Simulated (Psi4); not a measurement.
Input for Psi4:
```
memory 2 GB

molecule {
0 1
Si    1.58554558   -0.29465325    0.09305373
O    -0.00374610   -0.02898376   -0.03187953
Si   -1.58414102    0.30551525   -0.08108531
H     1.99636140   -0.92391127   -1.16028168
H     2.22242187    1.00620543    0.29041493
H     1.77723671   -1.17669751    1.24269936
H    -2.21375802   -0.47470673    0.98249776
H    -2.04757203   -0.09473461   -1.40797725
H    -1.72438507    1.74364671    0.14012516
}

set {
  basis def2-svp
  scf_type pk
  puream true
  d_convergence 1e-8
  dft_radial_points 99
  dft_spherical_points 590
}

energy('revpbe')
print_variables()
```

Estimate the number of basis functions that REVPBE/def2-SVP run with Psi4 1.11 returns for this input.

80

Predict the dipole moment from REVPBE/def2-SVP.

0.06 D

What total energy does REVPBE/def2-SVP give?

-657.4641 Eh

Give the nuclear repulsion energy at the level REVPBE/def2-SVP.

159.8780 Eh

Roughly what does it cost on one core?

around 22 core-seconds (rough).
